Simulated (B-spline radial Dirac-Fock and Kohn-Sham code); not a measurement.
Am⁴⁹⁺: scattering cross sections and density moments

System: Am⁴⁹⁺ in the configuration [Kr] 4d10.

Method: configuration-average Dirac-Fock orbitals. Computed with a B-spline atomic structure program.

| Property | Result |
| --- | --- |
| Sum of ⟨r⟩ | 8.305 bohr |
| Sum of ⟨r²⟩ | 2.277 bohr² |
| Sum of ⟨1/r⟩ | 747.76 per bohr |
| Langevin diamagnetic susceptibility | -1.80 × 10⁻⁶ cm³/mol |
| Lamb shielding (α²/3)Σ⟨1/r⟩ | 13270 ppm |

Coherent scattering is the Thomson cross section weighted by f₀², without anomalous dispersion; incoherent scattering is Klein-Nishina weighted by S. The Lamb formula is the non-relativistic shielding expression. Electron correlation is left out. A dash stands where the photon energy is too low for the approximation behind that column; near and below the binding energies the other columns are rough too.

| hν (keV) | coherent (b) | incoherent (b) | incoherent per electron (b) |
| --- | --- | --- | --- |
| 1 | 1404 | – | – |
| 2 | 1394 | – | – |
| 5 | 1328 | – | – |
| 17.4793 | 809.0 | 5.118 | 0.111 |
| 30 | 469.9 | 8.987 | 0.195 |
| 50 | 251.4 | 12.71 | 0.276 |
| 500 | 5.308 | 12.54 | 0.273 |
| 1000 | 1.421 | 9.479 | 0.206 |

Incoherent scattering overtakes coherent scattering between 50 and 500 keV.
